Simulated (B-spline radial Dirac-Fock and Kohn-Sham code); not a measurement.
X-ray emission lines of Bh⁹⁺

System: the Bh⁹⁺ ion in the configuration [Rn] 5f12 (tabulated as the ground configuration, which this calculation does not bear out).

These are calculated numbers from a B-spline atomic structure program; the model is Dirac-Fock ΔSCF + Breit + QED. A line energy is the difference of two single-hole energies; the list is a selection of electric-dipole transitions between resolved j subshells. Correlation and solid-state effects are left out.

```
        line  energy (keV)  wavelength (Å)
        K-P3       168.822        0.073441
        K-P2       168.787        0.073456
        K-O3       168.460        0.073598
        K-O2       168.307        0.073665
 Kβ2' (K-N3)       167.090        0.074202
Kβ2'' (K-N2)       166.528        0.074453
  Kβ1 (K-M3)       162.306        0.076389
  Kβ3 (K-M2)       160.310        0.077340
  Kα1 (K-L3)       144.385        0.085871
  Kα2 (K-L2)       136.102        0.091096
       L1-P3        33.765         0.36720
       L1-P2        33.730         0.36758
 Lγ4 (L1-O3)        33.403         0.37117
       L1-O2        33.250         0.37288
       L2-P1        32.646         0.37978
 Lγ6 (L2-O4)        32.507         0.38141
       L2-O1        32.104         0.38620
 Lγ3 (L1-N3)        32.033         0.38705
 Lγ2 (L1-N2)        31.471         0.39396
 Lγ1 (L2-N4)        31.344         0.39556
```
